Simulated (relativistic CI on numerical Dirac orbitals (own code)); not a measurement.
**Electric-dipole lines of Ra⁴⁺**

Method of calculation: Dirac-Coulomb-Breit CI, KLI orbitals optimised for each configuration, model QED, valence Slater integrals scaled by 0.85, P86 correlation energy added to each configuration (own radial code, finite nucleus).

Configurations in the expansion (outside the closed core [Xe] 4f14 5d10): 6s²6p⁴, 6s6p⁵, 6s²6p³6d, 6p⁶, 6s²6p³5f, 6s²6p³6f, 6s²6p³7s, 6s6p⁴6d, 6s²6p³7p, 6s²6p²5f6d, 6s6p⁴6f, 6s²6p³7d, 6s²6p³8s, 6s²6p³8p, 6s²6p³5g, 6s²6p³8d, 6s6p⁴5f, 6s²6p³7f, 6s²6p³9s, 6s²6p³9p, 6s6p⁴7s, 6s²6p²5f5g, 6s²6p²5f7s, 6s²6p²6d6f, 6s6p³6d7s, 6s²6p²5f², 6s²6p5f²6d, 6s²6p5f³, 6s²6p5f²6f, 6s²6p5f²7s, 6s6p²5f²6d, 6s²6p²6d², 6s²6p6d³, 6s²6p5f6d², 6s²6p6d²6f, 6s²6p6d²7s, 6s6p²6d³. Double excitations out of closed p, d and f shells are left out; levels of such configurations are missing from the list, as are those of other unlisted configurations, and high levels can miss mixing partners. These lack a partner that the ground configuration has and come out too high: 6s²6p³7p, 6s6p⁴6f, 6s²6p³7d, 6s²6p³8s, 6s²6p³8p.

```
λ vac (nm)               Lower                Upper   A (s⁻¹)  E lower (cm⁻¹)  E upper (cm⁻¹)
    41.771      6s²6p⁴ ³P2 [1]      6s6p⁵ ³P°1 [78]  2.35e+10               0          239400
    43.429      6s²6p⁴ ³P2 [1]   6s²6p³7s ³S°1 [68]  2.57e+10               0          230262
    43.501      6s²6p⁴ ³P2 [1]   6s²6p³6d ³D°2 [67]  1.57e+10               0          229878
    43.916      6s²6p⁴ ³P2 [1]   6s²6p³6d ³D°2 [64]  2.43e+10               0          227710
    44.114      6s²6p⁴ ¹S0 [2]      6s6p⁵ ³P°1 [78]  3.12e+10           12716          239400
    44.153      6s²6p⁴ ¹D2 [4]  6s²6p³6d ³D°1 [103]  3.58e+10           56295          282779
    44.180      6s²6p⁴ ³P2 [1]   6s²6p³6d ³F°2 [62]  1.51e+10               0          226347
    44.704      6s²6p⁴ ¹D2 [4]   6s²6p³6d ¹F°3 [98]  2.66e+10           56295          279989
    45.227      6s²6p⁴ ³P2 [1]   6s²6p³6d ³D°3 [53]  3.58e+10               0          221108
    47.974   6s²6p³6d ³F°2 [6]  6s²6p²6d² ³G3 [348]  1.50e+10          152430          360878
    49.334      6s²6p⁴ ¹D2 [4]      6s6p⁵ ¹P°1 [85]  2.37e+10           56295          258997
    51.314      6s²6p⁴ ³P1 [3]   6s²6p³6d ³P°2 [81]  1.75e+10           49548          244428
    51.638      6s²6p⁴ ³P0 [5]  6s²6p³6d ¹P°1 [137]  5.34e+10          112805          306462
    53.154      6s²6p⁴ ¹D2 [4]   6s²6p³6d ³P°2 [81]  2.89e+10           56295          244428
    53.314      6s²6p⁴ ³P1 [3]   6s²6p³7s ¹D°2 [76]  1.64e+10           49548          237116
    55.544      6s²6p⁴ ¹D2 [4]   6s²6p³6d ¹F°3 [73]  1.92e+10           56295          236333
    55.706  6s²6p³6d ³D°3 [20]  6s²6p²6d² ³H4 [301]  1.80e+10          174455          353968
    57.321      6s²6p⁴ ³P2 [1]   6s²6p³6d ³D°3 [20]  1.26e+10               0          174455
    58.608   6s²6p³5f ⁵F5 [15]   6s6p⁴5f ⁵G°6 [197]  9.47e+09          165109          335734
    74.351  6s²6p³6d ³F°4 [12]   6s²6p³6f ³G5 [121]  5.75e+09          158903          293400
```

Terms are leading LS components. Brackets give the number of a level in order of energy, since labels repeat. The list gives strong lines, with weight on those to low levels, without lines whose two gauges differ by over a factor of 2.5, among the lowest 400 of 8546 levels, so that lines to higher ones, which can be the strongest, are missing. Levels whose partners in the same complex of configurations lie outside the list can be far off, and so can their lines. Rates are taken at the computed energies, electric ones in the length gauge.

At this charge configurations can still be misplaced by up to about 7 % of their energy. Levels and lines within the n = 5 or 6 shells can be off by up to 10 % or somewhat more, and those that change n by about 2 %, since core polarisation is missing. Levels that differ in their count of f electrons can be misplaced by several ten thousand cm⁻¹, since the correlation energy of f electrons is missing or only estimated; rates across such gaps can be off by orders of magnitude.

LS names give the leading component of a level, which can be under half, so a name can repeat, a term be missing and a line seem to break the LS rules.

The run behind this took 35 s of wall time on one thread of Arm Neoverse N1. The host was shared with other jobs, which can slow a run.
